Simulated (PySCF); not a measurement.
From one molecule to another.

First species: C4H6FPSSi.
Numbering: `[CH3:1][c:2]1[p:3][c:4]([SiH3:5])[c:6]([F:7])[s:8]1` (hydrogens: H9, H10, H11 on C1; H12, H13, H14 on Si5)

Second species: C3H8OSSi2.
Atom-mapped SMILES: `[CH:1]#[C:2][Si@@H:3]([O:4][SiH3:5])[S:6][CH3:7]` (hydrogens: H8 on C1; H9 on Si3; H10, H11, H12 on Si5; H13, H14, H15 on C7)

Structure used (GFN2-xTB), in Å, numbered top down from 1:
```
atom  x, y, z in Å
C1     0.3008    2.7130    0.7721
C2     0.1365    1.5218    0.7543
Si3   -0.0278   -0.3196    0.6389
O4    -1.5626   -0.7355    0.3978
Si5   -2.9301   -0.9974   -0.4432
S6     1.1415   -0.9732   -1.0371
C7     2.7529   -0.2903   -0.5321
H8     0.4261    3.7576    0.8001
H9     0.3903   -0.9898    1.8624
H10   -3.9011   -1.2792    0.6098
H11   -3.2393    0.2240   -1.1817
H12   -2.6893   -2.1327   -1.3279
H13    3.0953   -0.7893    0.3693
H14    2.6562    0.7772   -0.3596
H15    3.4461   -0.4787   -1.3450
```

Levels: PBE0/def2-SVPD for dipole moment, HOMO energy, LUMO energy, HOMO–LUMO gap, static isotropic polarisability and electronic spatial extent ⟨r²⟩ about the centre of nuclear charge; TDDFT PBE0/def2-SVPD for lowest singlet excitation; TDA PBE0/def2-SVPD for lowest triplet excitation (Tamm–Dancoff); GFN2-xTB for rotational constant A and rotational constant C. Geometries: GFN2-xTB. All species are isolated and taken at one optimised geometry, non-relativistic unless stated. Electronic properties by PySCF.

Dipoles, sizes and rotational constants follow the conformer. The torsions of the flexible species, by atom-mapped SMILES:
- `[CH:1]#[C:2][Si@@H:3]([O:4][SiH3:5])[S:6][CH3:7]`: C2–Si3–O4–Si5 81°, C2–Si3–S6–C7 57°

Values for the first species:

```
Dipole moment                                                     : 1.48 D
HOMO energy                                                       : -6.71 eV
LUMO energy                                                       : -1.55 eV
HOMO–LUMO gap                                                     : 5.16 eV
Lowest singlet excitation                                         : 4.58 eV
Lowest triplet excitation (Tamm–Dancoff)                          : 2.76 eV
Static isotropic polarisability                                   : 116.9 au
Electronic spatial extent ⟨r²⟩ about the centre of nuclear charge : 1669 bohr²
Rotational constant A                                             : 2.003 GHz
Rotational constant C                                             : 0.653 GHz
```

Question: Estimate the same properties for the second species, and the change in each.

Answer: 
```
                                                         property       first      second  second less first
                                                    dipole moment      1.48 D      1.49 D            +0.01 D
                                                      HOMO energy    -6.71 eV    -6.91 eV           -0.20 eV
                                                      LUMO energy    -1.55 eV    -0.73 eV           +0.82 eV
                                                    HOMO–LUMO gap     5.16 eV     6.18 eV           +1.02 eV
                                        lowest singlet excitation     4.58 eV     4.90 eV           +0.32 eV
                         lowest triplet excitation (Tamm–Dancoff)     2.76 eV     4.67 eV           +1.91 eV
                                  static isotropic polarisability    116.9 au    107.4 au            -9.5 au
electronic spatial extent ⟨r²⟩ about the centre of nuclear charge  1669 bohr²  1647 bohr²          -22 bohr²
                                            rotational constant A   2.003 GHz   1.904 GHz         -0.099 GHz
                                            rotational constant C   0.653 GHz   0.708 GHz         +0.055 GHz
```

On the first: S1 lies 0.58 eV below the HOMO–LUMO gap; its leading configuration is HOMO→LUMO, weight 0.94. The vertical singlet–triplet gap S1 − T1 is 1.82 eV (TDDFT singlet less Tamm–Dancoff triplet; S1: HOMO→LUMO, weight 0.94; T1: HOMO→LUMO, weight 0.96). GFN2-xTB frequencies show an imaginary mode (118i cm⁻¹), so this geometry is no minimum at that level.

On the second: The principal polarisabilities are 89.2, 113.9 and 119.2 au; their mean is the isotropic value. The polarisability is 15.91 Å³ as a volume (1 au = 0.148185 Å³), or 1.38 au for each of the 78 electrons.

Of two timed runs behind this (TDDFT PBE0/def2-SVPD; inputs of 14 to 15 atoms), the shorter took 41 s of wall time and the longer 2.3 min, on one thread (processor not recorded).
